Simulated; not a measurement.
Someone proposes this structure and relaxes it. [BH3(CH3)]−, start shape: trigonal monopyramidal, H at the apex.

```xyz
8

B      0.3955     0.6850    -0.1434
H      0.3955     0.6850     1.0036
H      1.5424     0.6850    -0.1434
H     -0.1780     1.6782    -0.1434
C     -0.4024    -0.6970    -0.1434
H     -0.5843    -1.0121    -1.1708
H      0.1863    -1.4570     0.3704
H     -1.3549    -0.5672     0.3704
```
Charge -1, spin multiplicity 1.

Does this structure survive relaxation with PBE-D3(BJ)/def2-TZVPD, restricted, and what comes out?

After 6 energy evaluations the energy has fallen by 128.5 kJ/mol and the intended bonds are there, in a shape that is tetrahedral. The end point (C3v): minimum.

Final geometry:
```xyz
8

B      0.4045     0.7006     0.1347
H      0.5259     0.9109     1.3601
H      1.5465     0.6542    -0.3693
H     -0.2067     1.6664    -0.3693
C     -0.4096    -0.7095    -0.1364
H     -0.5361    -0.9287    -1.2161
H      0.1054    -1.5902     0.2982
H     -1.4298    -0.7039     0.2982
```

Bonds are judged by distance (1.2 times the sum of covalent radii, 1.32 for bridging hydrogen, 1.5 where pieces are held stiffly; atoms across a flat four-ring of two O, N, S or halogen bridges, and doubly bridged s-block atoms, are not joined).
